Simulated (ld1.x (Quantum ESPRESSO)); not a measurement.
LDA (PZ) PAW dataset for Np, scalar-relativistic all-electron reference.

neptunium (Np), PAW, made with ld1.x (Quantum ESPRESSO) 7.5 (LDA (PZ), scalar-relativistic). Core [Xe] 4f14 5d10, reference 5f4 6s2 6p6 6d1 7s0 7p0 (charge +2). Waves: 6s (bound): rcut 2.15, rcutus 2.65 bohr; 7s (bound, empty): rcut 2.15, rcutus 2.65 bohr; 6p (bound): rcut 2.25, rcutus 2.85 bohr; 7p (bound, empty): rcut 2.25, rcutus 2.85 bohr; 6d (bound): rcut 2.75, rcutus 3.20 bohr; 6d channel at 1.7 Ry: rcut 2.75, rcutus 3.20 bohr; 5f (bound): rcut 1.20, rcutus 1.55 bohr; 5f channel at -0.25 Ry: rcut 1.20, rcutus 1.55 bohr. Local part: all-electron potential smoothed inside 2.75 bohr (lloc = -2). Core correction: a·sin(br)/r model core inside 0.85 bohr. Augmentation charge: PSQ, inside the norm-conserving radii.

Q: Is a potential produced?

A: No. ld1.x (Quantum ESPRESSO) 7.5 stopped with "find_q: problem finding q": no Bessel wave vectors were found for the pseudised augmentation function at its matching radius.

The run behind this lasted 0.28 s of wall time on one thread (processor not recorded).
